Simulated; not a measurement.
A nudged elastic band was laid between two geometries of C₂H₁₀OSiSn (15 atoms, charge 0, multiplicity 1).

Method: RKS PBE0-D4/def2-SVP.

| Item | Value |
| --- | --- |
| movable images | 7 |
| climbing image | yes |
| spring | 5.0 eV/Å² |
| optimiser | quadratic models (default) |
| start path | through a guess of the saddle point |
| force threshold | 0.05 eV/Å |
| iteration limit | 60 |
| end points | relaxed |

Image 0:

```xyz
15
Properties=species:S:1:pos:R:3
C 0.014 -0.088 1.939
C 0.892 -0.493 0.773
O 1.657 0.645 0.398
Si -0.114 -1.083 -0.752
Sn -1.174 1.029 -1.754
H -0.694 0.705 1.651
H 0.638 0.305 2.757
H -0.561 -0.945 2.319
H 1.557 -1.315 1.107
H 2.298 0.382 -0.270
H -1.115 -2.143 -0.406
H 0.842 -1.663 -1.753
H 0.005 1.933 -2.610
H -2.442 0.653 -2.850
H -1.824 2.025 -0.520
```

Image 8:

```xyz
15
Properties=species:S:1:pos:R:3
C -0.005 -0.125 1.938
C 0.864 -0.546 0.770
O 1.682 0.564 0.425
Si -0.156 -1.061 -0.773
Sn -1.113 1.114 -1.745
H -0.623 -0.963 2.295
H -0.674 0.705 1.660
H 0.628 0.222 2.769
H 1.488 -1.405 1.093
H 2.319 0.284 -0.240
H -1.206 -2.080 -0.454
H 0.779 -1.665 -1.779
H 0.113 1.979 -2.573
H -2.382 0.814 -2.861
H -1.736 2.113 -0.499
```

(1) Which bonds break or form, and what moves?

(2) Give the energies along the band, and the barrier.

(3) What is the geometry of the highest image?

(4) What are the harmonic wavenumbers there?

Answers

(1) No bond is made or broken. The dihedral H6–C1–C2–Si4 goes from -57 to 64°. The two ends are copies of one structure, up to a mirror image or an exchange of like atoms.

(2) The forces met the threshold. The highest image is number 4 of 0 to 8, 0.146 eV above the ends, which have the same energy within 2 meV. A vibrational analysis at the climbing image gives one clearly imaginary mode, 241i cm⁻¹: a first-order saddle point.

| image | path coordinate (Å) | energy (eV) | dihedral H6–C1–C2–Si4 (°) |
| --- | --- | --- | --- |
| 0 | 0.00 | 0.000 | -57 |
| 1 | 0.48 | 0.013 | -46 |
| 2 | 0.96 | 0.061 | -30 |
| 3 | 1.44 | 0.119 | -14 |
| 4 | 1.93 | 0.146 | 2 |
| 5 | 2.41 | 0.119 | 19 |
| 6 | 2.89 | 0.059 | 36 |
| 7 | 3.37 | 0.012 | 52 |
| 8 | 3.85 | 0.000 | 64 |

(3) 
```xyz
15
Properties=species:S:1:pos:R:3
C -0.036 -0.119 1.922
C 0.866 -0.552 0.763
O 1.690 0.557 0.412
Si -0.133 -1.076 -0.786
Sn -1.104 1.108 -1.724
H -1.112 -0.212 1.705
H 0.167 0.942 2.131
H 0.167 -0.688 2.840
H 1.497 -1.401 1.093
H 2.343 0.266 -0.234
H -1.181 -2.097 -0.459
H 0.799 -1.676 -1.798
H 0.109 1.987 -2.556
H -2.390 0.824 -2.826
H -1.704 2.086 -0.452
```

(4) 241i, 59, 77, 103, 206, 298, 319, 322, 354, 410, 493, 522, 615, 672, 682, 735, 742, 791, 929, 933, 1014, 1040, 1135, 1230, 1254, 1352, 1399, 1457, 1468, 1919, 1927, 1931, 2193, 2211, 3011, 3059, 3148, 3173, 3874 cm⁻¹.

Run time: 5 min on 2 threads of Intel(R) Xeon(R) 6975P-C (Granite Rapids) (shared host), peak memory 0.43 GiB.
